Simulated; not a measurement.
Reactions of `[SiH3][CH2][AlH][CH2]Cl`.

Isolated molecules relaxed with PBE0-D4/def2-TZVP; ΔE leaves out vibrations. CCSD(T)/CBS is the MP2 limit (def2-TZVPP, def2-QZVPP) plus CCSD(T) − MP2 in def2-TZVPP, frozen cores. This one scheme is used for every species. Double bonds are as drawn, so ΔE can hold a change between cis and trans. DFT in def2-TZVPP. For As, Br outer-core shells are correlated without core-valence functions, which leaves a few kJ/mol of doubt a bond. Scalar relativity is left out up to krypton. One conformer a species, not always the lowest. Close contacts that the SMILES don't draw, and that count in the energies: Cl···Al 2.48 Å in `[SiH3][CH2][AlH][CH2]Cl`; Cl···Al 2.46 Å in `C[SiH2][AlH][CH2]Cl`; Al···Cl 2.46 Å in `Cl[CH2][AlH][Cl]`; Cl···Al 2.55 Å in `C[O][AlH][CH2]Cl`.

```csv
reaction,r2SCAN-D4 (kJ/mol),ωB97X-V (kJ/mol),CCSD(T)/CBS(def2) (kJ/mol)
`[SiH3][CH2][AlH][CH2]Cl` + `C[SiH2]C(=O)O` → `C[SiH2][AlH][CH2]Cl` + `O=C(O)C[SiH3]`,20,16,21
`[SiH3][CH2][AlH][CH2]Cl` + `C=CC1=C[SiH2]1` → `C=[CH][AlH][CH2][SiH3]` + `ClCC1=C[SiH2]1`,36,22,25
`[SiH3][CH2][AlH][CH2]Cl` + `C/C(O)=C/Br` → `[SiH3][CH2][AlH][Br]` + `C/C(O)=C/CCl`,-169,-173,-175
`[SiH3][CH2][AlH][CH2]Cl` + `CCS[SiH3]` → `[SiH3][CH2][AlH][S][SiH3]` + `CCCCl`,-135,-139,-141
`[SiH3][CH2][AlH][CH2]Cl` + `OBCl` → `Cl[CH2][AlH][Cl]` + `OBC[SiH3]`,-72,-74,-74
`[SiH3][CH2][AlH][CH2]Cl` + `C[O][AlH][NH2]` → `[NH2][AlH][CH2][SiH3]` + `C[O][AlH][CH2]Cl`,2,1,2
`[SiH3][CH2][AlH][CH2]Cl` + `[SiH3][SiH2]Br` → `[SiH3][CH2][AlH][SiH3]` + `ClC[SiH2]Br`,26,18,18
`[SiH3][CH2][AlH][CH2]Cl` + `O[SiH2]F` → `[AlH2][CH2]Cl` + `O[SiH](F)C[SiH3]`,25,16,20
`[SiH3][CH2][AlH][CH2]Cl` + HCl → `[SiH3][CH2][AlH][Cl]` + `CCl`,-161,-165,-163
`[SiH3][CH2][AlH][CH2]Cl` + `B[AsH2]` → `B[AsH]C[SiH3]` + `[AlH2][CH2]Cl`,72,61,60
```

Largest T1 diagnostic: 0.015, for `C[SiH2]C(=O)O`.

Wall-clock times of runs on species here (2 to 14 atoms): PBE0-D4/def2-TZVPP single point (30 runs), 0.2 to 15 s each on 2 to 4 threads, plus one NVIDIA H100 GPU for one of the runs; PBE0-D4/def2-TZVP vibrational analysis (19 runs), 1.5 s to 6.6 min each on 2 to 4 threads. They ran on various AMD EPYC, Arm Neoverse and Intel Xeon processors (where recorded). Some hosts and some GPUs were shared, and the program was a development build.
